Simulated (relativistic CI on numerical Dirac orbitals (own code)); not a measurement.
**Level scheme of Es⁵¹⁺**

These numbers are calculated, not measured: Dirac-Coulomb-Breit CI, separate exchange-only KLI orbitals for each configuration, a model potential for QED, unscaled Slater integrals (own radial code, finite nucleus).

Configurations in the expansion (outside the closed core [Ar] 3d10): 4s2 4p6 4d10 4f2, 4s2 4p6 4d9 4f3, 4s2 4p5 4d10 4f3, 4s2 4p6 4d10 4f 5s, 4s2 4p6 4d10 4f 5p, 4s 4p6 4d10 4f3, 4s2 4p6 4d10 5s2, 4s2 4p6 4d9 4f2 5s, 4s2 4p6 4d10 4f 5d, 4s2 4p6 4d10 5s 5p, 4s2 4p6 4d10 4f 5f, 4s2 4p6 4d9 4f2 5p, 4s2 4p6 4d10 4f 5g, 4s2 4p6 4d10 5p 5d, 4s2 4p6 4d10 4f 6s, 4s2 4p5 4d10 4f2 5s, 4s2 4p6 4d10 4f 6p, 4s2 4p6 4d10 4f 6d, 4s2 4p6 4d10 4f 6f, 4s 4p6 4d10 4f 5s2, 4s2 4p6 4d10 4f 7s, 4s 4p6 4d10 4f2 5s, 4s2 4p6 4d10 4f 7p, 4s 4p6 4d10 4f 5p2, 4s2 4p6 4d10 5p2, 4s2 4p6 4d9 5s 5p2, 4s2 4p6 4d10 5s 5d, 4s2 4p6 4d9 5s2 5d, 4p6 4d10 4f4, 4p6 4d9 4f5, 4p5 4d10 4f5, 4p6 4d9 4f4 5s, 4s2 4p6 4d10 5d2, 4s2 4p6 4d9 5s 5d2, 4p6 4d10 4f2 5s2, 4p6 4d9 4f3 5s2, 4p5 4d10 4f3 5s2, 4p6 4d10 4f 5s2 5p. Double excitations out of closed p, d and f shells are left out; levels of such configurations are missing from the list, as are those of other unlisted configurations, and high levels can miss mixing partners. These lack a partner that the ground configuration has and come out too high: 4s2 4p6 4d9 4f2 5p, 4s2 4p5 4d10 4f2 5s.

The lowest level is 4s2 4p6 4d10 4f2 3H_4, with 80 % of that term; Hund's rules for 4s2 4p6 4d10 4f2 give 3H with J = 4, in agreement.

```tsv
No.	Configuration	Term	J	E (cm⁻¹)	%	Next component (%)	Landé g	Lifetime (s)
1	4s2 4p6 4d10 4f2	3H	4	0	80	18 1G	0.838	
2	4s2 4p6 4d10 4f2	3F	2	42505	69	27 1D	0.783	4.91e+01
3	4s2 4p6 4d10 4f2	3P	0	156177	74	26 1S		9.77e-02
4	4s2 4p6 4d10 4f2	3H	5	179094	100		1.025	8.33e-06
5	4s2 4p6 4d10 4f2	1G	4	200793	44	39 3F	1.055	2.47e-05
6	4s2 4p6 4d10 4f2	3F	3	203987	100		1.076	1.28e-05
7	4s2 4p6 4d10 4f2	1I	6	253718	62	38 3H	1.055	2.82e-04
8	4s2 4p6 4d10 4f2	3P	2	260173	50	26 1D	1.161	1.40e-05
9	4s2 4p6 4d10 4f2	3P	1	291808	100		1.494	2.14e-05
10	4s2 4p6 4d10 4f2	3H	6	388746	62	38 1I	1.096	6.88e-06
11	4s2 4p6 4d10 4f2	3F	4	390766	59	38 1G	1.134	6.53e-06
12	4s2 4p6 4d10 4f2	1D	2	454937	46	46 3P	1.199	6.09e-06
13	4s2 4p6 4d10 4f2	1S	0	574823	74	26 3P		3.15e-06
14	4s2 4p6 4d9 4f3	5H°	4	2622388	25	21 3G°	0.919	3.83e-10
15	4s2 4p6 4d9 4f3	5H°	3	2628750	39	24 5G°	0.740	7.15e-10
16	4s2 4p6 4d9 4f3	5G°	2	2637916	71	26 3F°	0.440	6.24e-10
17	4s2 4p6 4d9 4f3	3H°	5	2647552	22	22 5I°	0.937	4.55e-10
18	4s2 4p6 4d9 4f3	3L°	7	2669111	35	20 5L°	0.948	1.44e-08
19	4s2 4p6 4d9 4f3	3K°	6	2669492	23	21 3I°	0.943	1.20e-08
20	4s2 4p6 4d9 4f3	3D°	2	2672485	28	17 3P°	1.150	3.64e-10
21	4s2 4p6 4d9 4f3	5D°	1	2688567	25	25 3P°	1.203	2.74e-10
22	4s2 4p6 4d9 4f3	3G°	4	2708058	26	19 3F°	1.036	2.45e-09
23	4s2 4p6 4d9 4f3	3F°	3	2724034	25	22 3D°	1.102	9.78e-10
24	4s2 4p6 4d9 4f3	5D°	0	2739474	59	37 3P°		1.04e-09
25	4s2 4p6 4d9 4f3	5G°	3	2781420	25	21 3F°	1.023	4.87e-10
26	4s2 4p6 4d9 4f3	5H°	5	2783771	37	16 5G°	1.063	1.17e-09
27	4s2 4p6 4d9 4f3	3H°	5	2791616	18	16 3G°	1.033	1.09e-09
28	4s2 4p6 4d9 4f3	5D°	1	2796448	23	21 3P°	1.432	2.87e-10
29	4s2 4p6 4d9 4f3	5G°	4	2804214	19	16 3F°	1.145	2.58e-10
30	4s2 4p6 4d9 4f3	3D°	2	2806617	19	16 5F°	1.094	7.19e-10
```

Energies count from the lowest computed level; ° marks odd parity; lifetimes are radiative, by E1, M1, E2, M2, E3 decay to levels of this space only.

The mean weight of the leading LS term, summed over parents, in these 30 levels is 48 %, and that of the leading jj configuration (from the same eigenvectors) 93 %, so jj coupling describes them better and the LS labels are nominal.

At this charge energies of transitions that change n are usually good to better than 1 %, and those within a shell (Δn = 0) to a few per cent.

LS names give the leading component of a level, which can be under half, so a name can repeat, a term be missing and a line seem to break the LS rules.

Timing: the calculation behind this took 11 s (wall time) on one thread of Intel Xeon Platinum 8375C (Ice Lake). The host was shared, so the time is rough.
